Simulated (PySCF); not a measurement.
Calculation: PySCF 2.14.0 with TPSSh-D3(BJ)/def2-TZVP // B3LYP-D3(BJ)/def2-TZVP.

```python
import json, numpy as np
from pyscf import gto, dft
from fastk import lowrank_exchange
atoms = """
O     -1.297499    -1.268393     0.202517
Ga     0.113269    -0.193112     0.010330
O      1.716223    -0.961393    -0.024612
O      0.034643     1.591337    -0.149069
H     -2.145175    -0.813964     0.216575
H      2.428732    -0.322348    -0.130471
H     -0.850195     1.967871    -0.125270
"""
def scf(charge, spin, dm0=None):
    mol = gto.M(atom=atoms, basis='def2-tzvp', ecp={}, charge=charge, spin=spin, verbose=4, max_memory=3780)
    mf = dft.KS(mol, xc='tpssh').density_fit(auxbasis="def2-universal-jkfit")
    mf.disp = 'd3bj'
    mf.grids.level = 3
    mf.conv_tol = 1e-8
    mf.max_cycle = 60
    mf.kernel(dm0)
    if not mf.converged:
        mf = mf.newton().run(mf.mo_coeff, mf.mo_occ).undo_soscf()
    return mf
mf = scf(0, 0)
lowrank_exchange(mf)  # same exchange matrices as the stock routine, built faster for response steps
e, occ = np.ravel(mf.mo_energy), np.ravel(mf.mo_occ)
ev = 27.211386245988
occupied, empty = np.sort(e[occ > 0]) * ev, np.sort(e[occ == 0]) * ev
print("highest occupied levels (eV):", np.round(occupied[-6:], 3))
print("lowest empty levels (eV):", np.round(empty[:6], 3))
res = dict(converged=bool(mf.converged), energy=mf.e_tot, dispersion=float(mf.get_dispersion()) if mf.do_disp() else 0.0, nlc=bool(mf.do_nlc()), nao=mf.mol.nao, cycles=mf.cycles,
           occupied=occupied[-8:].tolist(), empty=empty[:8].tolist(), dipole=mf.dip_moment().tolist(), s2=float(mf.spin_square()[0]),
           mulliken=mf.mulliken_pop(verbose=3)[1].tolist(), meta_lowdin=mf.mulliken_meta(verbose=3)[1].tolist())
mf.grids = dft.gen_grid.Grids(mf.mol).set(level=2).build()  # coarser grid for the response steps
for singlet, n in ((True, 6), (False, 3)):
    td = mf.TDA(); td.singlet = singlet; td.nstates = n; td.conv_tol = 1e-4; td.kernel(); td.analyze(verbose=3)
    res["singlets" if singlet else "triplets"] = dict(e=(td.e * ev).tolist(), converged=np.ravel(td.converged).tolist(), f=td.oscillator_strength().tolist() if singlet else None)
json.dump(res, open("result.json", "w"))
```

Output (fastk is a local helper that only speeds up exchange builds; the second block of atomic charges is the meta-Löwdin one):

```
nuclear repulsion = 295.258854049241
number of shells = 61
number of NR pGTOs = 262
number of NR cGTOs = 159
basis = def2-tzvp
ecp = {}

******** <class 'pyscf.df.df_jk.DFRKS'> ********
method = DFRKS
initial guess = minao
damping factor = 0
level_shift factor = 0
DIIS = <class 'pyscf.scf.diis.CDIIS'>
diis_start_cycle = 1
diis_space = 8
diis_damp = 0
SCF conv_tol = 1e-08
SCF conv_tol_grad = None
SCF max_cycles = 60
direct_scf = False
XC library pyscf.dft.libxc version 7.1.2
    S. Lehtola, C. Steigemann, M. J. T. Oliveira, and M. A. L. Marques,  SoftwareX 7, 1–5 (2018)
XC functionals = tpssh
    V. N. Staroverov, G. E. Scuseria, J. Tao, and J. P. Perdew,  J. Chem. Phys. 119, 12129 (2003)
radial grids:
    Treutler-Ahlrichs [JCP 102, 346 (1995); DOI:10.1063/1.469408] (M4) radial grids

becke partition: Becke, JCP 88, 2547 (1988); DOI:10.1063/1.454033
grids dens level: 3
symmetrized grids: False
small_rho_cutoff = 0
Initial guess from minao.
tot grids = 92576
******** <class 'pyscf.df.df.DF'> ********
auxbasis = def2-universal-jkfit
Calc dispersion correction with DFTD3.
Parameters: xc=tpssh, version=d3bj, atm=False
init E= -2152.13745015997
  HOMO = -0.421221797298671  LUMO = -0.112461322096848  gap/eV = 8.40180
cycle= 1 E= -2152.07463162751  delta_E= 0.0628  |g|= 1.68  |ddm|= 2.21
  HOMO = -0.104003919387295  LUMO = 0.00269538773144973  gap/eV = 2.90344
cycle= 2 E= -2150.66529761729  delta_E= 1.41  |g|= 3.25  |ddm|= 2.54
  HOMO = -0.293615300621329  LUMO = -0.0531040767938009  gap/eV = 6.54464
cycle= 3 E= -2152.48828742056  delta_E= -1.82  |g|= 0.226  |ddm|= 1.92
  HOMO = -0.277651746482792  LUMO = -0.0518745797727078  gap/eV = 6.14371
cycle= 4 E= -2152.49242491059  delta_E= -0.00414  |g|= 0.198  |ddm|= 0.227
  HOMO = -0.290243900610532  LUMO = -0.0521597882644187  gap/eV = 6.47860
cycle= 5 E= -2152.49813507551  delta_E= -0.00571  |g|= 0.0567  |ddm|= 0.113
  HOMO = -0.290976935325893  LUMO = -0.0518684702782863  gap/eV = 6.50647
cycle= 6 E= -2152.49869149596  delta_E= -0.000556  |g|= 0.0111  |ddm|= 0.0334
  HOMO = -0.290744736154309  LUMO = -0.0512603383355952  gap/eV = 6.51670
cycle= 7 E= -2152.49870825722  delta_E= -1.68e-05  |g|= 0.00459  |ddm|= 0.0093
  HOMO = -0.291293197081549  LUMO = -0.0514139352330005  gap/eV = 6.52745
cycle= 8 E= -2152.49871109885  delta_E= -2.84e-06  |g|= 0.00208  |ddm|= 0.00297
  HOMO = -0.291289445419064  LUMO = -0.051478586149166  gap/eV = 6.52559
cycle= 9 E= -2152.49871183708  delta_E= -7.38e-07  |g|= 0.000296  |ddm|= 0.0012
  HOMO = -0.291278400305308  LUMO = -0.051471300381472  gap/eV = 6.52548
cycle= 10 E= -2152.49871185374  delta_E= -1.67e-08  |g|= 2.61e-05  |ddm|= 0.000196
  HOMO = -0.291279317013152  LUMO = -0.0514701093827838  gap/eV = 6.52554
cycle= 11 E= -2152.49871185385  delta_E= -1.16e-10  |g|= 5.66e-06  |ddm|= 2.11e-05
  HOMO = -0.291278921960366  LUMO = -0.0514699811417927  gap/eV = 6.52553
Extra cycle  E= -2152.49871185385  delta_E= 4.55e-12  |g|= 8.07e-06  |ddm|= 8.42e-06
converged SCF energy = -2152.49871185385
highest occupied levels (eV): [-10.012  -8.885  -8.81   -8.328  -8.023  -7.926]
lowest empty levels (eV): [-1.401  0.029  0.831  1.367  1.93   3.458]
Calc dispersion correction with DFTD3.
Parameters: xc=tpssh, version=d3bj, atm=False
Dipole moment(X, Y, Z, Debye): -1.62146,  2.12670, -0.08860
 ** Mulliken atomic charges  **
charge of    0O =     -0.53653
charge of    1Ga =      0.68247
charge of    2O =     -0.53933
charge of    3O =     -0.54929
charge of    4H =      0.31083
charge of    5H =      0.32050
charge of    6H =      0.31134
 ** Mulliken atomic charges  **
charge of    0O =     -0.70255
charge of    1Ga =      1.09660
charge of    2O =     -0.69970
charge of    3O =     -0.71832
charge of    4H =      0.33939
charge of    5H =      0.34471
charge of    6H =      0.33988
tot grids = 63032

******** <class 'pyscf.tdscf.rks.TDA'> for <class 'pyscf.df.df_jk.DFRKS'> ********
nstates = 6 singlet
deg_eia_thresh = 1.000e-03
wfnsym = None
conv_tol = 0.0001
eigh lindep = 1e-12
eigh level_shift = 0
eigh max_cycle = 100

Excitation energies (eV)
[5.91942379 5.99321402 6.67435661 6.94379028 7.04592195 7.72573384]

** Singlet excitation energies and oscillator strengths **
Excited State   1:      5.91942 eV    209.45 nm  f=0.0000
Excited State   2:      5.99321 eV    206.87 nm  f=0.0000
Excited State   3:      6.67436 eV    185.76 nm  f=0.0866
Excited State   4:      6.94379 eV    178.55 nm  f=0.1082
Excited State   5:      7.04592 eV    175.97 nm  f=0.0207
Excited State   6:      7.72573 eV    160.48 nm  f=0.0007

******** <class 'pyscf.tdscf.rks.TDA'> for <class 'pyscf.df.df_jk.DFRKS'> ********
nstates = 3 triplet
deg_eia_thresh = 1.000e-03
wfnsym = None
conv_tol = 0.0001
eigh lindep = 1e-12
eigh level_shift = 0
eigh max_cycle = 100

Excitation energies (eV)
[5.59041727 5.6332399  5.84516953]

** Triplet excitation energies and oscillator strengths **
Excited State   1:      5.59042 eV    221.78 nm  f=0.0000
Excited State   2:      5.63324 eV    220.09 nm  f=0.0000
Excited State   3:      5.84517 eV    212.11 nm  f=0.0000
```

Cost: very roughly 6 core-minutes.
